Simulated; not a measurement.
Values are calculated unless marked as measured or tabulated.
Lr4+, 99 electrons, occupied as [Rn] 5f13 (the NIST ground configuration).

Level of theory: Dirac Kohn-Sham, PBEsol, spin-unpolarised, spherical densities, finite nucleus; open shells are shared between the two j in proportion to 2j + 1; Fermi nuclear charge, rms radius 5.95 fm (estimated from 0.836 A^(1/3) + 0.57 fm) (a radial shooting solver on a logarithmic mesh with Libxc functionals).

Energy parts (eV):
| part | energy |
|---|---|
| total | -1026266.52 |
| kinetic | 1350457.34 |
| electron-nucleus | -2732708.39 |
| Hartree | 371881.33 |
| exchange-correlation | -15896.80 |

Orbitals (lengths in bohr, moments of r in powers of bohr; r(max) is where P^2 peaks):
orbital	occ.	eigenvalue (eV)	r(max)	<r>
1s1/2	2	-153248.7	0.006499	0.01144
2s1/2	2	-29974.25	0.04046	0.04706
2p1/2	2	-29079.40	0.02772	0.03733
2p3/2	4	-22252.92	0.03820	0.04918
3s1/2	2	-7860.202	0.1152	0.1234
3p1/2	2	-7436.615	0.1056	0.1149
3p3/2	4	-5818.142	0.1262	0.1361
3d3/2	4	-5151.982	0.09607	0.1165
3d5/2	6	-4848.532	0.1013	0.1225
4s1/2	2	-2159.960	0.2551	0.2657
4p1/2	2	-1959.707	0.2498	0.2620
4p3/2	4	-1514.445	0.2883	0.3019
4d3/2	4	-1199.203	0.2746	0.2947
4d5/2	6	-1121.608	0.2850	0.3059
4f5/2	6	-706.1127	0.2363	0.2873
4f7/2	8	-684.1764	0.2408	0.2926
5s1/2	2	-539.1466	0.5155	0.5358
5p1/2	2	-454.4592	0.5241	0.5496
5p3/2	4	-335.7593	0.5996	0.6324
5d3/2	4	-211.8898	0.6304	0.6853
5d5/2	6	-194.4645	0.6535	0.7129
5f5/2	5.57143	-56.2606	0.7518	0.9407
5f7/2	7.42857	-53.4607	0.7676	0.9674
6s1/2	2	-112.5923	1.068	1.160
6p1/2	2	-86.0870	1.146	1.270
6p3/2	4	-66.0513	1.352	1.508
6d3/2	0	-36.7145	1.710	1.991
6d5/2	0	-35.0681	1.789	2.078
7s1/2	0	-35.3289	2.432	2.617
7p1/2	0	-28.5853	2.754	2.956
7p3/2	0	-24.7685	3.170	3.357

The highest occupied level is 5f7/2 at -53.461 eV. The electron density at the nucleus is 1.572e+07 e/bohr^3.

The calculation behind this took 0.25 s on one thread (processor not recorded).
